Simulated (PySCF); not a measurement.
Geometry:
| atom | x (Å) | y (Å) | z (Å) |
| --- | --- | --- | --- |
| C1 | 4.358 | 0.337 | -0.241 |
| C2 | 3.714 | -0.611 | 0.451 |
| O3 | 2.394 | -0.747 | 0.641 |
| C4 | 1.545 | 0.212 | 0.057 |
| C5 | 0.115 | -0.128 | 0.409 |
| C6 | -0.889 | 0.852 | -0.182 |
| C7 | -2.329 | 0.517 | 0.169 |
| H8 | 3.852 | 1.153 | -0.759 |
| H9 | 5.446 | 0.299 | -0.294 |
| H10 | 4.255 | -1.416 | 0.958 |
| H11 | 1.688 | 0.220 | -1.041 |
| H12 | 1.810 | 1.222 | 0.424 |
| H13 | -0.102 | -1.151 | 0.058 |
| H14 | 0.019 | -0.152 | 1.508 |
| H15 | -0.652 | 1.873 | 0.166 |
| H16 | -0.772 | 0.877 | -1.280 |
| H17 | -3.032 | 1.239 | -0.272 |
| H18 | -2.606 | -0.485 | -0.197 |
| H19 | -2.485 | 0.523 | 1.259 |

Geometry: PBE0-D3(BJ)/def2-SVP; GIAO shifts from PySCF, gas phase, non-relativistic, averaged over equivalent atoms.

At LDA/pcSseg-1 (179 basis functions, 28 s wall time on 1 thread of an Arm Neoverse V1, shared host):
```json
{"atoms": "C2", "δ (ppm)": "162.5"}
{"atoms": "C1", "δ (ppm)": "88.1"}
{"atoms": "C4", "δ (ppm)": "71.8"}
{"atoms": "C5", "δ (ppm)": "36.5"}
{"atoms": "C6", "δ (ppm)": "21.5"}
{"atoms": "C7", "δ (ppm)": "15.2"}
{"atoms": "O3", "δ (ppm)": "171.6"}
{"atoms": "H10", "δ (ppm)": "6.70"}
{"atoms": "H9", "δ (ppm)": "4.02"}
{"atoms": "H8", "δ (ppm)": "4.02"}
{"atoms": "H11/H12", "δ (ppm)": "3.50"}
{"atoms": "H13/H14", "δ (ppm)": "1.66"}
{"atoms": "H15/H16", "δ (ppm)": "1.23"}
{"atoms": "H17/H18/H19", "δ (ppm)": "1.08"}
```

References, each an isolated molecule treated in the same way: ¹³C (180.72 ppm) and ¹H (30.83 ppm) vs TMS; ¹⁷O (342.75 ppm) vs H2O.

Estimate the result of repeating the calculation with PBE0/aug-cc-pVDZ.

Answers


| atoms | δ at PBE0/aug-cc-pVDZ | change |
| --- | --- | --- |
| C2 | 150.9 | -11.6 |
| C1 | 81.7 | -6.4 |
| C4 | 65.1 | -6.7 |
| C5 | 34.3 | -2.2 |
| C6 | 22.5 | +1.0 |
| C7 | 15.5 | +0.3 |
| O3 | 131.4 | -40.2 |
| H10 | 7.00 | +0.30 |
| H9 | 4.10 | +0.08 |
| H8 | 4.08 | +0.06 |
| H11/H12 | 3.49 | -0.01 |
| H13/H14 | 1.68 | +0.02 |
| H15/H16 | 1.32 | +0.09 |
| H17/H18/H19 | 1.09 | +0.01 |

References, each an isolated molecule treated in the same way: ¹³C (σ = 195.12 ppm), ¹H (σ = 31.39 ppm) against TMS; H2O for ¹⁷O (σ = 335.91 ppm).

The largest change is at O3 (ether oxygen). Cost: 269 basis functions, 49 s wall time on 1 thread of an Arm Neoverse V1, shared host. The order of the carbon signals is the same at both levels.

Experimental scales use liquid or dissolved standards, which lie at an offset from isolated H2O (liquid H2O: subtract about 36 ppm).
